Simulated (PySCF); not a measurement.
Estimate the missing entries of this data sheet.

C6H12O.
SMILES: `C=COCCCC`

Conformer (atom-mapped SMILES and torsion angles): `[CH2:1]=[CH:2][O:3][CH2:4][CH2:5][CH2:6][CH3:7]`: C1–C2–O3–C4 0°, C2–O3–C4–C5 180°, O3–C4–C5–C6 180°, C4–C5–C6–C7 180°.

| property | level | value |
| --- | --- | --- |
| point group of the GFN2-xTB geometry | GFN2-xTB | ? |
| rotational constants A, B, C of the GFN2-xTB geometry | GFN2-xTB | 10.715, 0.927, 0.872 GHz |
| dipole moment | B3LYP/def2-SVPD | 1.12 D |
| HOMO energy | B3LYP/def2-SVPD | ? |
| LUMO energy | B3LYP/def2-SVPD | ? |
| lowest singlet excitation | TDDFT B3LYP/def2-SVPD | ? |
| strongest line among the 8 lowest singlet transitions | TDDFT B3LYP/def2-SVPD | S4 at 7.09 eV (175 nm, f = 0.323) |
| lowest triplet excitation (Tamm–Dancoff) | TDA B3LYP/def2-SVPD | ? |
| static isotropic polarisability | B3LYP/def2-SVPD | ? |
| electronic spatial extent ⟨r²⟩ about the centre of nuclear charge | B3LYP/def2-SVPD | 1347 bohr² |

The electronic properties come from PySCF, for the isolated species, density fitting.

(1) The static isotropic polarisability?

(2) What is the lowest triplet excitation (Tamm–Dancoff)?

(3) The point group of the GFN2-xTB geometry?

(4) Give the LUMO energy.

(5) The HOMO energy?

(6) The lowest singlet excitation?

Results:

(1) 80.5 au.

(2) 4.56 eV.

(3) Cs.

(4) 0.45 eV.

(5) -6.52 eV.

(6) 6.21 eV (200 nm, f = 0.034).

The polarisability is 11.92 Å³ as a volume (1 au = 0.148185 Å³), or 1.44 au for each of the 56 electrons. With B = h/(8π²I), that is 505.379 GHz u Å² over I, the principal moments of inertia are 47.2, 545.1 and 579.7 u Å² (most abundant isotopes). A dipole of 1.12 D is allowed in Cs, and pure rotational transitions are dipole-allowed. No computed singlet falls in the visible range (750 to 380 nm, 1.65 to 3.26 eV); S1 lies 2.95 eV above its blue end.

One conformer stands for the species.

Run time: the TDDFT B3LYP/def2-SVPD run behind this (19 atoms in its input) needed 46 s of wall time on one thread (processor not recorded).
